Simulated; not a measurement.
`C=[N][AlH][SiH3]` + H₂S → `C=[N][AlH][SH]` + SiH₄ at 298.15 K and 1 bar (cleavage of the Al–Si bond).

Isolated molecules relaxed with PBE0-D4/def2-TZVP; ΔE leaves out vibrations. CBS: MP2 limit from def2 TZ/QZ plus the TZ coupled-cluster correction, frozen cores. This one scheme is used for every species. Each species was taken in one conformer, which may not be the lowest.

```tsv
species	CCSD(T)/CBS energy (Eh)	H − E (kJ/mol)	S (J/(mol·K))
`C=[N][AlH][SiH3]`	-627.43666	183.1	357.6
H₂S	-398.97279	49.9	205.7
`C=[N][AlH][SH]`	-734.98690	141.5	335.0
SiH₄	-291.46306	92.1	204.8
```

H − E and S are ideal-gas, rigid-rotor, harmonic terms from PBE0-D4/def2-TZVP, for one conformer and one mirror image of each species. 1 Eh = 2625.50 kJ/mol, R = 8.31446 J/(mol·K).

By hand: ΔE, ΔH, ΔS and ΔG.

ΔE = (-734.98690) + (-291.46306) − (-627.43666) − (-398.97279) = -0.04051 Eh = -106.4 kJ/mol. Δ(H − E) = 141.5 + 92.1 − 183.1 − 49.9 = 0.6, so ΔH = -105.8 kJ/mol. ΔS = 335.0 + 204.8 − 357.6 − 205.7 = -23.5 J/(mol·K). ΔG = -105.8 − 298.15 × (-23.5)/1000 = -98.8 kJ/mol.

By hand: the equilibrium constant, and the temperature at which ΔG would vanish if ΔH and ΔS stayed fixed.

log₁₀ K = −ΔG/(RT ln 10) = 17.3. ΔG = 0 at ΔH/ΔS = 4502 K, far beyond where these terms or the molecules hold.

ΔH outweighs TΔS. A doubt of 5 kJ/mol in ΔE shifts log₁₀ K by 0.9 here. Other conformers and mirror images would add mixing entropy, several J/(mol·K) or more a flexible species. Modes under 60 cm⁻¹, often nearly free rotors, make the harmonic entropy too high. These are equilibria of isolated gas molecules and say nothing of rates. Largest T1 diagnostic: 0.015 (customary marks: 0.02 for closed shells, 0.045 for open ones).

Wall times of runs on species here (3 to 10 atoms): PBE0-D4/def2-TZVP relaxation (4 runs), 0.6 s to 3.9 min each; PBE0-D4/def2-TZVP vibrational analysis (4 runs), 2.9 s to 2.1 min each. They ran on 2 threads of AMD EPYC 7B13 or Intel Xeon 6975P-C (where recorded). Some hosts were shared with other jobs. The program was a development build.
